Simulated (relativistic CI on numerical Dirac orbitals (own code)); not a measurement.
# Energy levels of Th I

Method of calculation: Dirac-Coulomb-Breit CI, orbitals from a KLI potential per configuration, a model potential for QED, valence Slater integrals scaled by 0.85, P86 correlation estimate, and configurations built on the next ion tied to the tabulated ionisation energy (semi-empirical) (own radial code, finite nucleus).

Configuration list (outside the closed core [Rn]): 6d2 7s2, 6d3 7s, 6d 7s2 5f, 6d 7s2 7p, 6d2 7s 7p, 6d 7s 5f 7p, 6d 7s2 7d, 6d 7s2 8s, 6d 7s2 8p, 6d 7s2 8d, 6d 7s2 9s, 6d 7s2 7f, 6d 7s2 8f, 6d4, 7s2 5f 7p, 7s2 7p2, 7s2 5f2, 6d2 7p2, 6d2 7s 5f, 6d3 7p, 6d2 7s 7d, 6d 7s2 6f, 6d3 5f, 6d 7s 7p2. Levels of other configurations are missing.

The lowest level is 6d2 7s2 3F_2, with 75 % of that term; Hund's rules for 6d2 7s2 give 3F with J = 2, in agreement.

```
No.  Configuration  Term  J  E (eV)   %  Next component (%)       jj configuration (%)
  1        6d2 7s2    3F  2  0.0000  75                9 1D               6d3/2^2 (80)
  2        6d2 7s2    3F  3  0.2608  86         4 6d3 7s 3F           6d3/2 6d5/2 (86)
  3        6d2 7s2    3P  0  0.2977  67        19 6d3 7s 3P               6d3/2^2 (55)
  4        6d2 7s2    3P  1  0.4099  68        21 6d3 7s 3P           6d3/2 6d5/2 (68)
  5        6d2 7s2    3P  2  0.4127  44               21 1D           6d3/2 6d5/2 (68)
  6      6d 7s2 7p   3F°  2  0.4459  40    21 6d 7s2 5f 3F°           6d3/2 7p1/2 (59)
  7        6d2 7s2    3F  4  0.4874  80                5 1G               6d5/2^2 (49)
  8      6d 7s2 5f   3H°  4  0.5920  68              22 1G°           6d3/2 5f5/2 (90)
  9        6d2 7s2    1D  2  0.7683  47               22 3P               6d5/2^2 (71)
 10      6d 7s2 5f   3F°  2  0.8023  55    10 6d 7s2 7p 1D°           6d3/2 5f5/2 (47)
 11      6d 7s2 7p   3D°  1  0.8168  41    14 6d 7s2 5f 3D°           6d3/2 7p1/2 (54)
 12        6d3 7s‡    5F  1  0.8611  93                3 3D            6d3/2^3 7s (47)
 13      6d 7s2 5f   1G°  4  0.8648  53              22 3H°           6d5/2 5f5/2 (59)
 14      6d 7s2 5f   3F°  3  0.8821  66    21 6d 7s2 7p 3F°           6d5/2 5f5/2 (35)
 15        6d3 7s‡    5F  2  0.9263  94                2 3D      6d3/2^2 6d5/2 7s (59)
 16      6d 7s2 5f   3H°  5  0.9365  89     6 6d2 7s 5f 3H°           6d5/2 5f5/2 (54)
 17      6d 7s2 7p   3P°  2  0.9441  24              16 3D°           6d5/2 7p1/2 (57)
 18      6d 7s2 5f   3G°  3  0.9882  19              16 1F°           6d3/2 5f5/2 (43)
 19        6d2 7s2    1G  4  1.0063  71        11 6d3 7s 1G           6d3/2 6d5/2 (43)
 20        6d3 7s‡    5F  3  1.0197  95    2 6d 7s 5f 7p 5F      6d3/2^2 6d5/2 7s (65)
 21        6d3 7s‡    5F  4  1.1327  94    2 6d 7s 5f 7p 5F      6d3/2 6d5/2^2 7s (66)
 22      6d 7s2 5f   1D°  2  1.1549  35              24 3D°           6d5/2 5f5/2 (46)
 23      6d 7s2 5f   3G°  3  1.1775  57     9 6d 7s2 7p 3F°           6d5/2 5f5/2 (30)
 24      6d 7s2 5f   3F°  4  1.2293  66              10 1G°           6d5/2 5f7/2 (67)
 25      6d 7s2 5f   3P°  0  1.2407  48    34 6d 7s2 7p 3P°           6d5/2 5f5/2 (48)
 26        6d3 7s‡    5F  5  1.2523  91                5 3G      6d3/2 6d5/2^2 7s (50)
 27      6d 7s2 5f   3P°  1  1.2536  32    25 6d 7s2 7p 3P°           6d5/2 5f5/2 (46)
 28      6d 7s2 5f   3H°  6  1.2902  89     7 6d2 7s 5f 3H°           6d5/2 5f7/2 (89)
 29      6d 7s2 5f   3G°  4  1.3518  66    11 6d2 7s 7p 3G°           6d3/2 5f7/2 (37)
 30      6d 7s2 5f   1D°  2  1.4405  27    16 6d 7s2 7p 3D°           6d3/2 7p3/2 (35)
 31      6d 7s2 7p   3F°  3  1.4708  26    16 6d 7s2 5f 3D°           6d3/2 7p3/2 (36)
 32      6d 7s2 7p   1D°  2  1.5370  23    21 6d 7s2 5f 3P°           6d5/2 7p3/2 (41)
 33      6d 7s2 5f   3G°  5  1.5544  72    13 6d2 7s 7p 3G°           6d5/2 5f7/2 (52)
 34        6d3 7s‡    5P  1  1.6363  94      2 6d 7s 7p2 5P      6d3/2^2 6d5/2 7s (58)
 35      6d 7s2 5f   3D°  1  1.6506  51    18 6d 7s2 7p 3D°           6d3/2 5f5/2 (31)
 36        6d3 7s‡    5P  2  1.6682  89        3 6d2 7s2 3P      6d3/2^2 6d5/2 7s (41)
 37      6d 7s2 5f   1F°  3  1.6869  30              20 3D°           6d5/2 5f7/2 (51)
 38      6d 7s2 7p   3F°  4  1.7610  62    23 6d2 7s 7p 3F°           6d5/2 7p3/2 (62)
 39        6d3 7s‡    5P  3  1.7690  93                3 3D      6d3/2 6d5/2^2 7s (60)
 40     6d2 7s 7p‡   5G°  2  1.7800  71     8 6d 7s2 7p 3F°      6d3/2^2 7s 7p1/2 (43)
 41      6d 7s2 5f   3D°  2  1.8400  41    21 6d 7s2 7p 3D°           6d3/2 5f7/2 (30)
 42        6d2 7s2    1S  0  1.8524  72         8 6d3 7s 3P               6d5/2^2 (48)
 43        6d3 7s‡    3G  3  1.8647  83    4 6d 7s 5f 7p 3G      6d3/2^2 6d5/2 7s (59)
 44        6d3 7s‡    3G  4  1.8860  64               21 3H      6d3/2^2 6d5/2 7s (62)
 45     6d2 7s 7p‡   5G°  3  1.9232  62              14 5F°  6d3/2 6d5/2 7s 7p1/2 (46)
 46      6d 7s2 7p   1P°  1  1.9678  21    20 6d 7s2 5f 3P°           6d5/2 5f7/2 (34)
 47        6d3 7s‡    3G  5  1.9737  53               30 3H      6d3/2^2 6d5/2 7s (58)
 48      6d 7s2 7p   3P°  0  2.0073  40    30 6d 7s2 5f 3P°           6d3/2 7p3/2 (40)
 49      6d 7s2 7p   3D°  3  2.0085  30    28 6d 7s2 5f 3D°           6d3/2 7p3/2 (17)
 50     6d2 7s 7p‡   5F°  1  2.0321  28    19 6d 7s2 5f 1P°           6d5/2 7p3/2 (23)
 51        6d3 7s‡    3D  2  2.0507  36               35 3F            6d3/2^3 7s (36)
 52        6d3 7s‡    3D  1  2.0580  70                6 3P            6d3/2^3 7s (32)
 53      6d 7s2 7p   3P°  1  2.0582  27    25 6d2 7s 7p 5F°           6d3/2 7p3/2 (22)
 54     6d2 7s 7p‡   5F°  2  2.0988  46    10 6d2 7s 5f 5F°      6d3/2^2 7s 7p1/2 (24)
 55        6d3 7s‡    3H  4  2.1438  63               19 3G      6d3/2 6d5/2^2 7s (44)
 56     6d2 7s 7p‡   5G°  4  2.1469  64              20 5F°  6d3/2 6d5/2 7s 7p1/2 (42)
 57      6d 7s2 5f   3P°  2  2.2021  28    18 6d 7s2 7p 3P°           6d5/2 7p3/2 (20)
 58        6d3 7s‡    3D  3  2.2259  56               25 3F      6d3/2 6d5/2^2 7s (50)
 59        6d3 7s‡    3F  2  2.2306  42               37 3D      6d3/2 6d5/2^2 7s (40)
 60        6d3 7s‡    3P  0  2.2447  51           22 6d4 3P      6d3/2^2 6d5/2 7s (50)
 61        6d3 7s‡    3H  6  2.2474  90    7 6d 7s 5f 7p 3H      6d3/2 6d5/2^2 7s (90)
 62     6d2 7s 7p‡   5F°  3  2.2537  51              13 5G°  6d3/2 6d5/2 7s 7p1/2 (29)
 63        6d3 7s‡    3H  5  2.2749  58               30 3G      6d3/2 6d5/2^2 7s (52)
 64      6d 7s2 5f   1H°  5  2.3297  60    12 6d2 7s 7p 1H°           6d3/2 5f7/2 (23)
 65     6d2 7s 5f‡   5H°  3  2.3620  86              12 3G°      6d3/2^2 7s 5f5/2 (63)
 66        6d3 7s‡    3P  1  2.3760  51           22 6d4 3P      6d3/2 6d5/2^2 7s (42)
 67        6d3 7s‡    3F  3  2.3886  52               28 3D      6d3/2 6d5/2^2 7s (58)
 68     6d2 7s 7p‡   5F°  4  2.4103  25              18 5D°  6d3/2 6d5/2 7s 7p3/2 (21)
 69     6d2 7s 7p‡   5G°  5  2.4287  57              23 5F°      6d5/2^2 7s 7p1/2 (29)
 70     6d2 7s 7p‡   5D°  0  2.4343  66    29 6d2 7s 5f 5D°      6d3/2^2 7s 7p3/2 (38)
```

Energies count from the lowest computed level; ° marks odd parity. Filled j subshells are mostly left out of the jj labels. ‡ marks configurations that were not tied to measured data.

The mean weight of the leading LS term, summed over parents, in these 70 levels is 58 %, and that of the leading jj configuration (from the same eigenvectors) 49 %.

Configurations that consist of the next ion and one excited electron were tied to the tabulated ionisation energy; Rydberg ones are usually within 1,000 to 3,000 cm⁻¹ and the lowest ones within about 6,000 (9,000 in d shells), while levels on excited terms of the next ion carry the error of that term, and the other configurations can be misplaced by 10,000 cm⁻¹ or more. Rates follow the energies as ν³ (E1, M1) or ν⁵ (E2), so rates, branching and lifetimes can be off by large factors. The fine structure of a lone outer electron comes out too small, for d and f at times inverted, and misplaced configurations move strength between like terms. 24 of the 37 excited levels that our extract of the measured tables holds in this range could be paired (the sources list more); they are missed by 1810 cm⁻¹ on average and 4292 at most, and levels without a partner can miss by more. Some levels of the ground configuration have no partner and can miss by 10 % or more.

LS names give the leading component of a level, which can be under half, so a name can repeat, a term be missing and a line seem to break the LS rules.

Run time: the run behind this took 11 s on one thread (processor not recorded).
